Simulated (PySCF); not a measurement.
The vertical singlet excitations below were computed for one of the candidates. Level of theory: TDDFT CAM-B3LYP/def2-SVPD, vertical, gas phase, core orbitals frozen in the response (PySCF). Geometries: GFN2-xTB, one conformer each.

| state | ν̃ (cm⁻¹) | f | main configurations (H = HOMO, L = LUMO) |
| --- | --- | --- | --- |
| S1 | 47900 | 0.0054 | H→L (78%), H→L+1 (15%) |
| S2 | 51430 | 0.023 | H→L+1 (68%), H→L (19%) |
| S3 | 57290 | 0.012 | H→L+2 (75%), H→L+1 (9%), H→L+7 (8%) |
| S4 | 62830 | 0.022 | H-1→L (80%), H-2→L (8%) |
| S5 | 63390 | 0.0040 | H→L+3 (87%) |
| S6 | 64270 | 0.014 | H→L+4 (74%) |
| S7 | 66960 | 0.080 | H-1→L+1 (48%), H-2→L (15%), H→L+4 (12%) |
| S8 | 67560 | 0.023 | H→L+5 (75%) |

Orbital energies (eV): HOMO-3 -12.61, HOMO-2 -11.76, HOMO-1 -10.94, HOMO -9.31, LUMO 0.24, LUMO+1 0.74, LUMO+2 0.97.

Task: Which structure fits?
A. `FC(F)(F)[SiH2]S`
B. `[C@H]([SiH3])([Si@H](CCl)F)C`
C. `CC1SCCS1`

Result: A. Its S1 lies at 5.94 eV; the nearest of the others has S1 at 6.77 eV. S1 is HOMO→LUMO (78%), HOMO→LUMO+1 (15%). Löwdin shares by element: HOMO sulfur 76%, silicon 11%, hydrogen 7% or more; LUMO sulfur 31%, silicon 30%, hydrogen 21% or more (atoms not listed hold the other 18%). At the same level the other candidates give, for their lowest levels:
- `C[C@@H]([SiH3])[Si@@H](F)CCl`: 6.77 eV (f 0.007); 7.26 eV (f 0.004); 7.48 eV (f 0.039); 7.64 eV (f 0.010); 7.92 eV (f 0.042); T1 6.14 eV; HOMO -9.49, LUMO 0.76 eV
- `CC1SCCS1`: 5.08 eV (f 0.001); 5.17 eV (f 0.002); 6.24 eV (f 0.014); 6.31 eV (f 0.058); 6.43 eV (f 0.003); T1 4.62 eV; HOMO -7.86, LUMO 0.86 eV

Conformer computed: `[F:1][C:2]([F:3])([F:4])[SiH2:5][SH:6]`: F1–C2–Si5–S6 -75°, H–S6–Si5–C2 -17°.
Triplets come from the Tamm–Dancoff approximation.

Time and hardware: 3 timed runs behind this (TDDFT CAM-B3LYP/def2-SVPD; inputs of 9 to 17 atoms) needed 24 s to 1.9 min of wall time each, on one thread of Arm Neoverse N1 (where recorded). Some hosts were shared, so the times are rough.
